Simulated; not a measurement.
Values are calculated unless marked as measured or tabulated.
Hs77+, configuration [Ar] 3d10 4s2 4p1.

Code: a radial shooting solver on a logarithmic mesh with Libxc functionals. Model: scalar-relativistic Kohn-Sham, PBE, spin-unpolarised, spherical densities, finite nucleus; Fermi nuclear charge, rms radius 5.97 fm (estimated from 0.836 A^(1/3) + 0.57 fm).

Energy parts (hartree):
total: -36629.2830
kinetic: 48566.1126
electron-nucleus: -89726.8612
Hartree: 4944.5281
exchange-correlation: -413.0626

Orbitals (lengths in bohr, moments of r in powers of bohr; r(90%) holds 90 % of the orbital's charge):
orbital	occ.	eigenvalue (hartree)	<r>	r(90%)
1s	2	-6603.387	0.01051	0.0199
2s	2	-1480.612	0.04400	0.0694
2p	6	-1187.009	0.04346	0.0714
3s	2	-530.3647	0.1129	0.166
3p	6	-450.1513	0.1202	0.180
3d	10	-400.0793	0.1099	0.169
4s	2	-262.1302	0.2232	0.316
4p	1	-232.1245	0.2393	0.342

The highest occupied level is 4p at -6316.4 eV. For comparison, the ionisation energy in NIST's Atomic Spectra Database is 6950 eV (theoretical). In exact Kohn-Sham theory the highest level is minus the ionisation energy, but local and semilocal functionals leave it too shallow, through self-interaction and a potential that decays too fast; potentials with the right tail come closer. Summed over all electrons, <r^2> = 0.4662 bohr^2, which gives a Langevin (diamagnetic) susceptibility term of -0.369 x 10^-6 cm^3/mol. The electron density at the nucleus is 2.823e+07 e/bohr^3 (large components only). The density falls to 0.001 e/bohr^3 at r = 0.60 bohr.

Beside tabulated values, note that spin-unpolarised runs miss the spin-polarisation part of the exchange energy of open shells, and scalar-relativistic runs lack spin-orbit coupling.

Run time: the run behind this took 0.09 s of wall time on one thread (processor not recorded).
